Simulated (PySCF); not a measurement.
Order these species by their calculated properties.

All species are isolated and taken at one optimised geometry, non-relativistic unless stated. Electronic properties by PySCF.

Dipoles, sizes and rotational constants follow the conformer. The torsions of the flexible species, by atom-mapped SMILES:
- `[CH:1]#[C:2][c:3]1[p:4][c:5]([CH3:6])[o:7][c:8]1[CH2:9][CH3:10]`: O7–C8–C9–C10 99°
- `[CH2:1]=[C:2]=[CH:3][CH2:4][C:5](=[O:6])[OH:7]`: C2–C3–C4–C5 133°, C3–C4–C5–O6 9°, H–O7–C5–C4 -179°
- `[CH2:1]=[P:2][c:3]1[cH:4][cH:5][c:6]([O:7][CH3:8])[cH:9][cH:10]1`: C1–P2–C3–C4 43°, C5–C6–O7–C8 1°
- `[F:1][CH:2]([F:3])[O:4][C:5]1=[CH:6][CH2:7][O:8][CH2:9]1`: F1–C2–O4–C5 170°, C2–O4–C5–C6 8°
- `[CH3:1][C:2](=[O:3])[c:4]1[cH:5][p:6][cH:7][c:8]([CH3:9])[cH:10]1`: C1–C2–C4–C5 5°
- `[OH:1][C:2]([C:3]([F:4])([F:5])[F:6])([C:7]([F:8])([F:9])[F:10])[C:11]([F:12])([F:13])[F:14]`: O1–C2–C3–F4 178°, O1–C2–C7–F8 -176°, O1–C2–C11–F12 -179°, H–O1–C2–C3 -61°
- `[CH3:1][CH2:2][O:3][C:4](=[O:5])[CH:6]=[C:7]([F:8])[F:9]`: C1–C2–O3–C4 -81°, C2–O3–C4–O5 -1°, O3–C4–C6–C7 -3°
- `[CH3:1][C:2](=[O:3])[c:4]1[cH:5][p:6][cH:7][cH:8][c:9]1[CH3:10]`: C1–C2–C4–C5 -48°
- `[CH3:1][c:2]1[cH:3][p:4][cH:5][c:6]([CH3:7])[c:8]1[CH:9]=[O:10]`: C6–C8–C9–O10 3°

The conformers of `CN[Si@H](C[SiH2]O)[SiH2]N` and `FC[SiH]1N[SiH2]N[SiH2]N1` aren't listed.

Problem. Rank by smallest rotational constant, lowest first (GFN2-xTB).
A. `C#Cc1pc(C)oc1CC`
B. `c1(cc(C)cpc1)C(=O)C`
C. `CC1=CCOC1=O`
D. `FC(F)OC1=CCOC1`
E. `C=C=CCC(=O)O`
F. `C=PC1=CC=C(OC)C=C1`

Solution. F (0.501 GHz), B (0.592 GHz), A (0.645 GHz), D (0.782 GHz), E (1.124 GHz), C (1.815 GHz).

Problem. Rank by HOMO–LUMO gap, highest first (PBE0/pcSseg-1 at GFN2-xTB geometries).
A. `OC(C(F)(F)F)(C(F)(F)F)C(F)(F)F`
B. `C1COCC=1OC(F)F`
C. `CC1=CCOC1=O`
D. `C=PC1=CC=C(OC)C=C1`
E. `FC[SiH]1N[SiH2]N[SiH2]N1`
F. `CN[Si@H](C[SiH2]O)[SiH2]N`
G. `CC(=O)c1cpcc(C)c1`
H. `C=C=CCC(=O)O`

Solution. A (10.49 eV), E (7.81 eV), H (7.66 eV), B (7.28 eV), C (6.81 eV), F (5.91 eV), G (5.25 eV), D (4.81 eV).

Problem. Rank by dipole moment, highest first (PBE0/pcSseg-1 at GFN2-xTB geometries).
A. `c1(ccc(OC)cc1)P=C`
B. `C#Cc1pc(C)oc1CC`
C. `CC1=CCOC1=O`
D. `C=C=CCC(=O)O`
E. `CCOC(=O)C=C(F)F`

Solution. C (4.83 D), A (2.82 D), B (1.95 D), D (1.73 D), E (1.44 D).

Problem. Rank by HOMO energy, lowest first (PBE0/pcSseg-1 at GFN2-xTB geometries).
A. `Cc1cpcc(C)c1C=O`
B. `C(CC=C=C)(O)=O`
C. `CC1=CCOC1=O`
D. `CC(=O)C1=C(C)C=CP=C1`
E. `C=Pc1ccc(OC)cc1`
F. `CCOC(=O)C=C(F)F`

Solution. F (-8.23 eV), C (-7.94 eV), B (-7.54 eV), A (-7.34 eV), D (-7.12 eV), E (-6.42 eV).

Run times: 12 timed runs behind this (PBE0/pcSseg-1 NMR shielding; inputs of 13 to 22 atoms) took 14 to 73 s of wall time each (median 47 s), on one thread of various Arm Neoverse and Intel Xeon processors (where recorded). Some hosts were shared with other jobs.
